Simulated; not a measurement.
**Relative stability**

The two ends of one reaction step of CH$_{4}$F$_{2}$OSi, closed shell (PBE0-D4/def2-TZVP).

A:

Si1  (-1.164, 0.287, 0.524)
O2  (-0.158, 0.075, -0.714)
C3  (1.214, -0.256, -0.639)
H4  (-0.824, 1.437, 1.374)
F5  (-2.604, 0.488, -0.087)
F6  (-1.201, -1.002, 1.445)
H7  (1.770, 0.476, -0.045)
H8  (1.614, -0.256, -1.653)
H9  (1.354, -1.249, -0.204)
(Å)

B:

```xyz
9
angstrom
Si -1.8515 0.1743 0.6896
O 0.0816 0.8360 0.2787
C 0.9780 -0.0324 -0.4383
H 0.4971 1.1499 1.0894
F -2.0084 -0.1369 -0.8997
F -1.2410 -1.2645 1.1625
H 1.8709 0.5263 -0.7190
H 0.4408 -0.3488 -1.3282
H 1.2325 -0.9039 0.1650
```

Basis: def2-TZVPP; cores frozen in the correlated methods. B3LYP uses VWN-RPA correlation.

Q: Which structure is lower at CCSD(T), and by how much? (An estimate is asked for; the value comes from the calculation.)

A: Computed: A, by 2.191 eV (electronic energy, against the other). By their contacts, A is CH₄F₂OSi ([CH3][O][SiH]([F])[F]) and B is CH₄F₂OSi ([CH3][OH][Si]([F])[F]).

All methods give the same order:

```
      method  E(B) − E(A) (eV)
       SPW92             1.923
      PBE-D4             1.906
     BLYP-D4             1.902
   r2SCAN-D4             2.244
      B97M-V             2.167
     PBE0-D4             2.111
    B3LYP-D4             2.074
  r2SCAN0-D4             2.321
    BHLYP-D4             2.283
CAM-B3LYP-D4             2.148
     wB97X-V             2.179
     wB97M-V             2.006
      B2PLYP             2.182
    PBE-QIDH             2.308
  RPA on PBE             2.103
          HF             2.538
         MP2             2.312
        CCSD             2.239
     CCSD(T)             2.191
```

T1 diagnostic: at most 0.013.

Labels in which every atom is bracketed show which atoms are joined, not bond orders.

For scale, one of the runs: CCSD(T)/def2-TZVPP, 222 basis functions, launched by `dft run in.yaml --threads 4 --pin off --events-out ev --progress --plain --max-ram 9574MiB`. Hardware: 4 CPU threads of an Arm Neoverse V2, shared host. Wall time 110 s; peak host memory 3.7 GiB.
